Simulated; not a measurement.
Reactions of C4H8Sn (`C#C[CH](C)[SnH3]`).

Gas-phase electronic energies from the program, PBE0-D4/def2-TZVP geometries. CCSD(T)/CBS adds triple-zeta CCSD(T) − MP2 to the extrapolated MP2 energy (def2 sets, frozen cores). This one scheme is used for every species. Elements past krypton have def2 core potentials. For Br, Sb, Se, Sn outer-core shells are correlated without core-valence functions, which leaves a few kJ/mol of doubt a bond. Scalar relativity is left out up to krypton. One conformer a species, not always the lowest.

Task: Order these by ΔE at CCSD(T)/CBS, lowest first. (An estimate is asked.)
A. `C#C[CH](C)[SnH3]` + `[OH][SbH2]` → `C#C[O][SbH2]` + `C[CH2][SnH3]`
B. `C#C[CH](C)[SnH3]` + `CCO` → `CC[O][SnH3]` + `C#CCC`
C. `C#C[CH](C)[SnH3]` + `N[SiH](O)F` → `N[SiH](F)[O][SnH3]` + `C#CCC`
D. `C#C[CH](C)[SnH3]` + HBr → `[Br][SnH3]` + `C#CCC`
E. `C#C[CH](C)[SnH3]` + H₂Se → `C#C[SeH]` + `C[CH2][SnH3]`
F. `C#C[CH](C)[SnH3]` + `C[SeH]` → `C[Se][SnH3]` + `C#CCC`
G. `C#C[CH](C)[SnH3]` + `FCS` → `FC[S][SnH3]` + `C#CCC`

Result: D (-29.4 kcal/mol), F (-22.5 kcal/mol), G (-18.2 kcal/mol), C (-13.8 kcal/mol), B (-8.3 kcal/mol), E (+7.6 kcal/mol), A (+15.7 kcal/mol).

Largest T1 diagnostic: 0.015, for `C#C[O][SbH2]`.

Wall times of runs on species here: PBE0-D4/def2-TZVP vibrational analysis (14 runs), 3.5 s to 2.9 min each. They ran on 2 to 4 threads of various AMD EPYC and Arm Neoverse processors (where recorded). Some shared hosts; development build.
